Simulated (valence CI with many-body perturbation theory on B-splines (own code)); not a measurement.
Po³³⁺: calculated level list

Computed by configuration interaction combined with many-body perturbation theory (CI+MBPT): five valence electrons over a frozen Dirac-Fock core [Kr] 4d10, a basis of 7 s, 7 p, 7 d, 7 f, 4 g, 2 h functions for each j, with the one-electron correlation potential Σ1 (screened to all orders), the two-electron term Σ2, the three-electron term Σ3, Breit, model QED; selected single and double excitations, second order for the rest, scaled by the run's own slope (own B-spline code, finite nucleus).

No measured spectrum was set against this ion. As an estimate, large intervals hold to a few tenths of a per cent, small ones and those within an open d or f shell to about a per cent. Core correlation moves these levels by up to 6600 cm⁻¹, and in measured spectra 5 to 20 % of such shifts remained as error; rates that hang on mixing are uncertain with them. Among the levels kept, up to 660 cm⁻¹ of a level comes from second order outside the variational space, and about a tenth of that is noise between levels of different J, which matters for small intervals. Only levels of the ground parity were solved; by the run's estimate the other parity begins above the list, which can be wrong where configurations are misplaced.

Levels 1 to 45 of 50, with energies above the lowest level, (4f5/2^5) J=5/2. "Leading %" is the weight of the configuration and term that name the level; weights of strongly mixed levels are sums over their largest components and can fall short, so below about 35 % the name and the second component can differ from the true leading terms, or belong to a minority configuration. In the jj column 3d3/2^4 stands for four electrons in 3d with j = 3/2.

| No. | Configuration | Term | J | E (cm⁻¹) | Leading % | Second component | Leading jj |
| --- | --- | --- | --- | --- | --- | --- | --- |
| 1 | 4f⁵ | ⁶H° | 5/2 | 0.0 | 38 | 35 % 4f⁵ ⁴G° | 4f5/2^5 (80 %) |
| 2 | 4f⁵ | ⁶H° | 7/2 | 36502 | 63 | 27 % 4f⁵ ⁴G° | 4f5/2^4 4f7/2 (84 %) |
| 3 | 4f⁵ | ⁶H° | 5/2 | 48607 | 27 | 23 % 4f⁵ ⁶F° | 4f5/2^4 4f7/2 (73 %) |
| 4 | 4f⁵ | ⁶F° | 3/2 | 52764 | 49 | 29 % 4f⁵ ⁴F° | 4f5/2^4 4f7/2 (88 %) |
| 5 | 4f⁵ | ⁶F° | 1/2 | 58714 | 64 | 26 % 4f⁵ ⁴D° | 4f5/2^4 4f7/2 (72 %) |
| 6 | 4f⁵ | ⁶H° | 9/2 | 60379 | 66 | 11 % 4f⁵ ⁴G° | 4f5/2^4 4f7/2 (49 %) |
| 7 | 4f⁵ | ⁶H° | 11/2 | 74093 | 48 | 20 % 4f⁵ ⁴I° | 4f5/2^4 4f7/2 (55 %) |
| 8 | 4f⁵ | ²L° | 15/2 | 74696 | 22 | 20 % 4f⁵ ⁴M° | 4f5/2^4 4f7/2 (91 %) |
| 9 | 4f⁵ | ⁶F° | 7/2 | 76147 | 46 | 20 % 4f⁵ ⁴F° | 4f5/2^4 4f7/2 (48 %) |
| 10 | 4f⁵ | ⁶H° | 13/2 | 81262 | 28 | 27 % 4f⁵ ⁴I° | 4f5/2^4 4f7/2 (64 %) |
| 11 | 4f⁵ | ⁶F° | 9/2 | 93465 | 40 | 15 % 4f⁵ ⁴G° | 4f5/2^4 4f7/2 (52 %) |
| 12 | 4f⁵ | ⁶F° | 5/2 | 101850 | 50 | 15 % 4f⁵ ²F° | 4f5/2^3 4f7/2^2 (73 %) |
| 13 | 4f⁵ | ⁴G° | 11/2 | 108140 | 25 | 24 % 4f⁵ ⁶F° | 4f5/2^4 4f7/2 (45 %) |
| 14 | 4f⁵ | ⁶H° | 15/2 | 111320 | 33 | 32 % 4f⁵ ⁴M° | 4f5/2^3 4f7/2^2 (83 %) |
| 15 | 4f⁵ | ⁴I° | 9/2 | 111650 | 43 | 19 % 4f⁵ ²H° | 4f5/2^3 4f7/2^2 (70 %) |
| 16 | 4f⁵ | ⁴F° | 3/2 | 113660 | 58 | 30 % 4f⁵ ⁶F° | 4f5/2^3 4f7/2^2 (84 %) |
| 17 | 4f⁵ | ⁴P° | 5/2 | 113990 | 26 | 20 % 4f⁵ ⁶P° | 4f5/2^3 4f7/2^2 (59 %) |
| 18 | 4f⁵ | ⁴L° | 13/2 | 116380 | 40 | 37 % 4f⁵ ⁶H° | 4f5/2^3 4f7/2^2 (60 %) |
| 19 | 4f⁵ | ⁴K° | 11/2 | 116720 | 36 | 20 % 4f⁵ ⁶F° | 4f5/2^3 4f7/2^2 (60 %) |
| 20 | 4f⁵ | ²P° | 1/2 | 126410 | 64 | 24 % 4f⁵ ⁶F° | 4f5/2^3 4f7/2^2 (70 %) |
| 21 | 4f⁵ | ⁴M° | 17/2 | 128110 | 59 | 19 % 4f⁵ ⁴L° | 4f5/2^3 4f7/2^2 (97 %) |
| 22 | 4f⁵ | ⁴G° | 7/2 | 128440 | 32 | 24 % 4f⁵ ⁴H° | 4f5/2^3 4f7/2^2 (72 %) |
| 23 | 4f⁵ | ⁶P° | 3/2 | 129400 | 43 | 34 % 4f⁵ ⁴P° | 4f5/2^3 4f7/2^2 (52 %) |
| 24 | 4f⁵ | ²G° | 7/2 | 137610 | 36 | 23 % 4f⁵ ⁴G° | 4f5/2^3 4f7/2^2 (54 %) |
| 25 | 4f⁵ | ⁴G° | 9/2 | 142960 | 37 | 33 % 4f⁵ ⁴H° | 4f5/2^3 4f7/2^2 (87 %) |
| 26 | 4f⁵ | ⁴L° | 15/2 | 143110 | 52 | 25 % 4f⁵ ⁴K° | 4f5/2^3 4f7/2^2 (88 %) |
| 27 | 4f⁵ | ⁴I° | 9/2 | 144160 | 29 | 22 % 4f⁵ ⁶F° | 4f5/2^3 4f7/2^2 (40 %) |
| 28 | 4f⁵ | ⁴M° | 19/2 | 145310 | 46 | 25 % 4f⁵ ²N° | 4f5/2^3 4f7/2^2 (84 %) |
| 29 | 4f⁵ | ⁴H° | 11/2 | 148500 | 29 | 21 % 4f⁵ ⁴I° | 4f5/2^3 4f7/2^2 (72 %) |
| 30 | 4f⁵ | ²N° | 21/2 | 150330 | 43 | 37 % 4f⁵ ⁴M° | 4f5/2^3 4f7/2^2 (90 %) |
| 31 | 4f⁵ | ⁴K° | 13/2 | 151940 | 56 | 27 % 4f⁵ ²K° | 4f5/2^3 4f7/2^2 (84 %) |
| 32 | 4f⁵ | ⁴G° | 5/2 | 152110 | 35 | 18 % 4f⁵ ⁴F° | 4f5/2^3 4f7/2^2 (51 %) |
| 33 | 4f⁵ | ²M° | 17/2 | 153360 | 42 | 28 % 4f⁵ ⁴L° | 4f5/2^3 4f7/2^2 (92 %) |
| 34 | 4f⁵ | ⁴F° | 5/2 | 156710 | 36 | 20 % 4f⁵ ²D° | 4f5/2^3 4f7/2^2 (55 %) |
| 35 | 4f⁵ | ⁴I° | 13/2 | 157240 | 34 | 24 % 4f⁵ ⁴H° | 4f5/2^3 4f7/2^2 (87 %) |
| 36 | 4f⁵ | ⁴D° | 7/2 | 158570 | 35 | 30 % 4f⁵ ⁶P° | 4f5/2^3 4f7/2^2 (65 %) |
| 37 | 4f⁵ | ⁴P° | 3/2 | 159820 | 27 | 20 % 4f⁵ ²D° | 4f5/2^4 4f7/2 (44 %) |
| 38 | 4f⁵ | ⁶H° | 15/2 | 163110 | 31 | 26 % 4f⁵ ²K° | 4f5/2^2 4f7/2^3 (51 %) |
| 39 | 4f⁵ | ⁴F° | 9/2 | 165290 | 26 | 17 % 4f⁵ ⁴G° | 4f5/2^3 4f7/2^2 (68 %) |
| 40 | 4f⁵ | ⁴K° | 11/2 | 167860 | 20 | 19 % 4f⁵ ²I° | 4f5/2^3 4f7/2^2 (37 %) |
| 41 | 4f⁵ | ⁴G° | 5/2 | 170480 | 34 | 28 % 4f⁵ ⁶P° | 4f5/2^3 4f7/2^2 (70 %) |
| 42 | 4f⁵ | ⁴I° | 11/2 | 170600 | 37 | 17 % 4f⁵ ⁴K° | 4f5/2^2 4f7/2^3 (58 %) |
| 43 | 4f⁵ | ⁶H° | 13/2 | 172550 | 26 | 25 % 4f⁵ ⁴L° | 4f5/2^2 4f7/2^3 (56 %) |
| 44 | 4f⁵ | ⁴G° | 7/2 | 173260 | 47 | 16 % 4f⁵ ⁴H° | 4f5/2^3 4f7/2^2 (64 %) |
| 45 | 4f⁵ | ²P° | 3/2 | 178080 | 24 | 21 % 4f⁵ ⁶P° | 4f5/2^3 4f7/2^2 (81 %) |

Where two levels of one J and parity lie close, their mixing, g and order are uncertain.

The ionisation energy to 4f⁴ ⁵I4 of the next ion comes out as 1297.6 eV (NIST: 1320 ± 70 eV (theoretical)). All 50 levels together are meant to be complete up to 186210 cm⁻¹.

Time and hardware: the calculation behind this took 9.6 min (wall time) on one thread of Intel Xeon at 2.3 GHz. The host was shared with other jobs, which can slow a run.
